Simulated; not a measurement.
## Which is lower?

The two ends of one reaction step of CH5F2NSi, closed shell (PBE0-D4/def2-TZVP).

A:

```csv
atom,x (Å),y (Å),z (Å)
Si1,-0.6156,1.7216,0.2929
H2,0.7410,-0.2164,1.2922
N3,0.4114,-0.0626,0.3441
C4,-0.3602,-1.2107,-0.1448
H5,1.2314,0.1053,-0.2346
F6,0.8120,2.4689,0.6115
F7,-0.5115,1.6581,-1.3461
H8,-0.6658,-1.0092,-1.1704
H9,-1.2570,-1.3175,0.4659
H10,0.2143,-2.1376,-0.1108
```

B:

```csv
atom,x (Å),y (Å),z (Å)
Si1,-0.4263,1.6883,-0.2354
H2,2.0773,-0.5634,0.9452
N3,-0.2700,0.1806,0.0523
C4,-0.7146,-1.1406,-0.2396
H5,2.7240,-0.9064,1.1028
F6,0.4465,2.7785,0.4793
F7,-1.3630,2.5228,-1.1898
H8,-1.4601,-1.1973,-1.0395
H9,-1.1502,-1.5969,0.6554
H10,0.1363,-1.7657,-0.5306
```

Program: an electronic-structure code. Basis: def2-TZVPP. Cores are frozen in the correlated methods. B3LYP uses VWN-RPA correlation.

Problem. Which structure is lower at CCSD(T), and by how much? (To be estimated.)

Solution. By the calculation: A, by 37.87 kcal/mol (electronic energy, against the other). By their contacts, A is CH₅F₂NSi ([CH3][NH2][Si]([F])[F]) and B is a complex of CH₃F₂NSi ([CH3][N][Si]([F])[F]) + H₂.

All methods give the same order:

| method | E(B) − E(A) (kcal/mol) |
| --- | --- |
| SPW92 | 44.01 |
| PBE-D4 | 38.52 |
| BLYP-D4 | 35.51 |
| r2SCAN-D4 | 35.90 |
| B97M-V | 36.95 |
| PBE0-D4 | 40.73 |
| B3LYP-D4 | 37.77 |
| r2SCAN0-D4 | 38.60 |
| BHLYP-D4 | 40.41 |
| CAM-B3LYP-D4 | 39.80 |
| wB97X-V | 40.24 |
| wB97M-V | 41.44 |
| B2PLYP | 35.86 |
| PBE-QIDH | 38.81 |
| RPA on PBE | 37.70 |
| HF | 39.11 |
| MP2 | 33.52 |
| CCSD | 38.95 |
| CCSD(T) | 37.87 |

No T1 diagnostic of these runs exceeds 0.014.

Labels in which every atom is bracketed show which atoms are joined, not bond orders.

For scale, one of the runs: CCSD(T)/def2-TZVPP, 236 basis functions, launched by `dft run in.yaml --threads 4 --pin off --events-out ev --progress --plain --max-ram 9574MiB`. Time: 2.6 min of wall clock on 4 CPU threads of an Intel Xeon Platinum 8259CL; the host was shared. Peak host memory: 4.6 GiB.
